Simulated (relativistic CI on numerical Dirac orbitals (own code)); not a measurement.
A reference radial Dirac CI calculation of Fr55+ gave the lowest total energy -21882.71318 Ha in 20 SCF steps, from this input:

```
atom Fr  Z=87  charge=55  electrons=32
nucleus A=223  rms_radius_fm=5.6951
hamiltonian dirac-coulomb  breit=on  qed=on  c_scale=1
orbitals kli  potential=per-configuration
slater_scale 1
correlation none
mixing on
grid step=0.0125 r_max=2.7
scf mixing=0.4 start=green max_iterations=150 tolerance=2e-08 node_fill=0.05
configurations
  [Ar] 3d10 4s2 4p2
  [Ar] 3d10 4s 4p3
end
```

One setting was then changed, and the output read:

```
SCF 1: [Ar] 3d10 4s2 4p2
 iter      energy (Ha)   residual   last orbital (Ha)
    1    -19956.396458   6.99e+00   -165.50994
    2    -20071.701665   4.02e+00   -144.76745
    3    -20126.738066   1.82e-01   -120.54909
    4    -20126.911736   1.15e-01   -120.59976
    5    -20126.962155   1.28e-03   -120.07203
    6    -20126.962142   1.92e-04   -120.07693
    7    -20126.962139   1.73e-06   -120.07718
    8    -20126.962139   9.06e-09   -120.07717
SCF 2: [Ar] 3d10 4s 4p3
 iter      energy (Ha)   residual   last orbital (Ha)
    1    -19951.021779   7.01e+00   -165.50994
    2    -20067.221664   4.03e+00   -144.66425
    3    -20122.569615   1.83e-01   -120.35025
    4    -20122.750883   1.14e-01   -120.40510
    5    -20122.798316   9.50e-04   -119.87478
    6    -20122.798318   1.51e-04   -119.87810
    7    -20122.798319   5.36e-06   -119.87813
    8    -20122.798319   1.28e-08   -119.87811
orbital energies (Ha): 3s -245.6243  3p1/2 -236.8143  3p3/2 -236.6252  3d3/2 -220.5921  3d5/2 -220.5400  4s -124.1142  4p1/2 -120.1429  4p3/2 -120.0772
configuration averages (Ha): Dirac-Coulomb, Breit, QED
  4s2 4p2                     -20126.962139    0.256724    8.596449
  4s 4p3                      -20122.798319    0.257042    8.578005
levels: no., configuration, term, J, E (cm-1), weight
   1 4s2 4p2                3P   0                0.0  0.99
   2 4s2 4p2                3P   1             5802.3  1.00
   3 4s2 4p2                3P   2            14779.0  0.99
   4 4s2 4p2                1D   2            83950.2  0.99
   5 4s2 4p2                1S   0           193208.9  0.99
   6 4s 4p3                 5S*  2           654818.6  1.00
   7 4s 4p3                 3D*  2           891619.7  0.99
   8 4s 4p3                 3D*  1           891803.6  0.99
   9 4s 4p3                 3D*  3           892557.6  1.00
  10 4s 4p3                 3P*  0           965186.2  1.00
  11 4s 4p3                 3P*  1           965566.1  0.99
  12 4s 4p3                 3P*  2           966193.8  0.98
  13 4s 4p3                 1D*  2          1149844.6  1.00
  14 4s 4p3                 3S*  1          1168182.1  0.98
lowest total energy -20118.322891 Ha
end: converged
```

Q: Which setting was changed?
A. charge
B. end of the grid
C. speed of light
D. SCF tolerance

A: C. The speed of light × 10.
